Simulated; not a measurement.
A nudged elastic band was laid between two geometries of ClFSn + ClH (5 atoms, charge 0, multiplicity 1).

These are results of RKS BLYP-D4/def2-mTZVP, not measurements.

* movable images: 5
* climbing image: yes
* spring: 5.0 eV/Å²
* optimiser: quadratic models (default)
* start path: through a guess of the saddle point
* force threshold: 0.03 eV/Å
* iteration limit: 60
* end points: relaxed

Initial state:

```xyz
5
Properties=species:S:1:pos:R:3
Sn 0.866 0.661 -0.978
F -0.029 -1.186 -0.806
H -0.032 -1.109 0.978
Cl 0.382 -0.317 1.978
Cl -1.186 1.950 -1.172
```

Final state:

```xyz
5
Properties=species:S:1:pos:R:3
Sn 0.946 0.826 -0.631
F -0.131 -1.544 -0.520
H -0.168 -1.394 0.440
Cl 0.512 0.153 1.772
Cl -1.160 1.959 -1.061
```

Problem. What changes between the two ends?

Solution. Bonds broken: H3–Cl4. Bonds formed: F2–H3. ClFSn + ClH becomes Cl2Sn + FH.

Problem. What energy profile does the band end with?

Solution. The forces met the threshold. The highest image is number 2 of 0 to 6, 0.6 kcal/mol above the first end and 7.9 kcal/mol above the last; the last end lies 7.3 kcal/mol below the first. A vibrational analysis at the climbing image gives one clearly imaginary mode, 259i cm⁻¹: a first-order saddle point. The orbitals stay closed-shell, which can raise the energy where a bond breaks towards radicals; this wasn't checked here.

```csv
image,path coordinate (Å),energy (kcal/mol),H3–Cl4 (Å),F2–H3 (Å)
0,0.00,0.0,1.34,1.79
1,0.18,0.2,1.37,1.60
2,0.37,0.6,1.44,1.39
3,0.58,-1.1,1.61,1.16
4,0.79,-4.6,1.79,1.04
5,1.00,-6.7,1.97,0.99
6,1.21,-7.3,2.15,0.97
```

Problem. What is the geometry of the highest image?

Solution. 
```xyz
5
Properties=species:S:1:pos:R:3:forces:R:3
Sn 0.880 0.666 -0.845 0.00 0.00 0.00
F -0.065 -1.260 -0.635 0.00 0.00 0.00
H -0.020 -1.071 0.742 0.00 0.00 0.00
Cl 0.379 -0.255 1.864 0.00 0.00 0.00
Cl -1.175 1.920 -1.125 0.00 0.00 0.00
```

Problem. What are the harmonic wavenumbers there?

Solution. 259i, 60, 117, 174, 322, 424, 732, 771, 1470 cm⁻¹.

The band took 7 iterations and roughly 2.3 core-minutes.

Run time: 71 s on 2 threads of Arm Neoverse V1, with other jobs on the host, peak memory 0.15 GiB.
